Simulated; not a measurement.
Two structures of CH8AlAsO, closed shell, reached by relaxing down either side of one saddle point (PBE0-D4/def2-TZVP). Energies are electronic, without zero-point energy. Basis: def2-TZVPP and def2-QZVPP; cores frozen in the correlated methods. Filled d shells of the heavier atoms are correlated. The def2 sets are not built for correlating such inner shells, so the correlated values are less sure here. Extrapolation: Hartree–Fock as exp(−7.88 √X), correlation as X^−2.97. First:

```tsv
atom	x (Å)	y (Å)	z (Å)
Al1	-0.9265	0.5030	0.9357
O2	0.1035	-0.8433	1.1608
C3	0.1293	-2.0791	0.5187
H4	-2.2569	0.2836	0.0828
H5	-0.7776	1.6714	1.9995
H6	0.7951	0.9572	-2.3005
As7	0.5027	1.7043	-1.0217
H8	-0.7638	-2.2591	-0.0970
H9	0.1921	-2.8881	1.2556
H10	1.0069	-2.1641	-0.1364
H11	0.0709	2.9981	-1.6693
H12	1.9242	2.1158	-0.7281
```

Second:

Al1  (-0.744, 0.953, 0.676)
O2  (0.507, -0.479, 0.113)
C3  (0.151, -1.865, 0.215)
H4  (-2.133, 0.260, 0.292)
H5  (-0.380, 1.132, 2.215)
H6  (0.853, -0.263, -0.762)
As7  (0.022, 2.702, -0.891)
H8  (-0.673, -2.100, -0.459)
H9  (-0.162, -2.027, 1.244)
H10  (1.024, -2.481, -0.003)
H11  (0.043, 1.725, -2.069)
H12  (1.492, 2.444, -0.573)
(Å)

(1) Which bonds change from the first to the second?

(2) Give the saddle point's structure and its height above each. (An estimate is asked for; the value comes from the calculation.)

No T1 diagnostic of these runs exceeds 0.012.

Results:

(1) CH₅AlO ([CH3][O][AlH2]) + AsH₃ → AlAsH₄ ([AlH2][AsH2]) + CH₄O ([CH3][OH]) (still joined by a long Al–O bond); bonds formed: O2–H6; dative contacts that become bonds: Al1–As7; bonds broken: H6–As7; bonds weakened to dative contacts: Al1–O2.

(2) The calculation gives: 24.38 kcal/mol above the first and 22.09 kcal/mol above the second (CCSD(T) at an estimated basis limit (MP2 extrapolated from triple and quadruple zeta, plus CCSD(T) − MP2 in triple zeta)).
Al1  (-0.765, 0.717, 1.082)
O2  (0.457, -0.541, 0.620)
C3  (0.165, -1.805, 0.057)
H4  (-2.243, 0.327, 0.663)
H5  (-0.353, 1.574, 2.341)
H6  (0.573, 0.460, -0.270)
As7  (0.154, 2.083, -0.972)
H8  (-0.481, -1.716, -0.825)
H9  (-0.345, -2.433, 0.793)
H10  (1.097, -2.293, -0.234)
H11  (0.088, 1.332, -2.284)
H12  (1.651, 2.296, -0.970)
(Å)

Labels in which every atom is bracketed show which atoms are joined, not bond orders.

For scale, one of the runs: CCSD(T)/def2-TZVPP, 264 basis functions, launched by `dft run in.yaml --threads 8 --pin off --events-out ev --progress --plain --max-ram 19148MiB`. The run took 2.2 min on 8 CPU threads of an Arm Neoverse V2 (shared host), with 6.4 GiB of host memory at its peak.
